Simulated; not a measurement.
Task: These are the eigenvalues of the occupied orbitals of an atom or ion with whole-number occupations (eV). Calculated with a radial shooting solver on a logarithmic mesh with Libxc functionals: scalar-relativistic Kohn-Sham, BLYP, spin-unpolarised, spherical densities, finite nucleus; Fermi nuclear charge, rms radius of each element as measured or else 0.836 A^(1/3) + 0.57 fm.

orbital  eigenvalue
1s        -104134.6
2s        -19144.68
2p        -16141.58
3s        -4753.095
3p        -3908.979
3d        -3123.725
4s        -1169.892
4p        -893.5606
4d        -597.7256
4f        -277.9543
5s        -247.6447
5p        -165.0524
5d         -74.6328
6s         -40.3968
6p         -21.9677
7s          -7.7010

Which element is it, and in what charge state? The configuration may be excited.

Result: Z = 88, radium, charge +1: Ra+ in [Rn] 7s1. The list shows which subshells hold electrons but not how many an open one holds; the 1s level, -3826.9 hartree, gives Z - s = 87.5 by -(Z - s)^2/2, which with screening and relativity narrows Z to a few neighbours, and the depths of the outer levels then fix element, charge and occupations together.

The run behind this took 0.12 s on one thread (processor not recorded).
